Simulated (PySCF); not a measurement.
Work out the structure from these simulated measurements.

Formula: C6H7NS.

| Quantity | Value |
| --- | --- |
| 13C NMR | chemical shifts (computed TMS as zero) by class: 169.3 (1 C), 155.3 (1 C), 141.1 (1 C), 125.9 (1 C), 122.1 (1 C), 19.7 (1 C) ppm [GIAO PBE0/pcSseg-1] |
| Dipole | 1.29 D [PBE0/pcSseg-1] |
| NMR, other nuclei | isotropic shieldings of nuclei other than C and H, by class: -68 (1 N), 458 (1 S) ppm [GIAO PBE0/pcSseg-1] |
| Rotational structure | rotational constants A, B, C: 4.307, 1.261, 0.982 GHz [GFN2-xTB] |
| 1H NMR | chemical shifts (computed TMS as zero) by class: 8.70 (1 H), 7.70 (1 H), 7.37 (1 H), 6.97 (1 H), 2.53 (3 H) ppm [GIAO PBE0/pcSseg-1] |

Gas-phase values; electronic properties from PySCF, density fitting. Levels stand in brackets. Isolated species at its GFN2-xTB geometry (one conformer only). NMR classes are plain means over equivalent atoms (diastereotopic ones count apart unless rotation or inversion swaps them), as if these changed places fast.

Question: Give a SMILES that accounts for the data.

Answer: Numbering: `[CH3:1][S:2][c:3]1[cH:4][cH:5][cH:6][cH:7][n:8]1`. Its formula, C6H7NS, gives 4 degrees of unsaturation: 1 ring and 3 π bonds in the structure found (Kekulé form). 6 carbons fall into 6 classes; from least to most shielded: substituted aromatic carbon [C3] (169.3 ppm), aromatic CH next to a ring nitrogen [C7] (155.3 ppm), aromatic CH carbon [C5] (141.1 ppm), aromatic CH carbon [C4] (125.9 ppm), aromatic CH carbon [C6] (122.1 ppm), S-methyl carbon [C1] (19.7 ppm). Hydrogen classes from least to most shielded: 1 H on an aromatic CH next to a ring nitrogen, C7 (8.70 ppm), 1 H on an aromatic CH carbon, C5 (7.70 ppm), 1 H on an aromatic CH carbon, C4 (7.37 ppm), 1 H on an aromatic CH carbon, C6 (6.97 ppm), 3 H on an S-methyl carbon, C1 (2.53 ppm, a mean of values up to 0.8 ppm apart in this geometry). The other shieldings belong to: -68 ppm, pyridine-type nitrogen [N8]; 458 ppm, sulfide sulfur [S2]. The optimised geometry has point group Cs and is an asymmetric top. Structure: `CSc1ccccn1`. Computed isomers that give other values at the same levels: `CSc1ccncc1` (13C chemical shifts (computed TMS as zero) by class: 158.6 (1 C), 155.0 (2 C), 122.6 (2 C), 17.8 (1 C) ppm); `N#CC1(S)CC=CC1` (13C chemical shifts (computed TMS as zero) by class: 134.8 (2 C), 128.8 (1 C), 56.1 (2 C), 37.2 (1 C) ppm); `Cc1cc(S)ccn1` (13C chemical shifts (computed TMS as zero) by class: 163.9 (1 C), 154.7 (1 C), 153.3 (1 C), 123.9 (1 C), 123.5 (1 C), 26.9 (1 C) ppm). The assignments are read from this structure; whether some other isomer fits the data as well wasn't checked.

Conformer computed: `[CH3:1][S:2][c:3]1[cH:4][cH:5][cH:6][cH:7][n:8]1`: C1–S2–C3–C4 180°.

Timing: 4 timed runs behind this (PBE0/pcSseg-1 NMR shielding; inputs of 15 atoms) needed 19 to 44 s of wall time each, on one thread of Arm Neoverse N1 (where recorded). Some hosts were shared, so the times are rough.
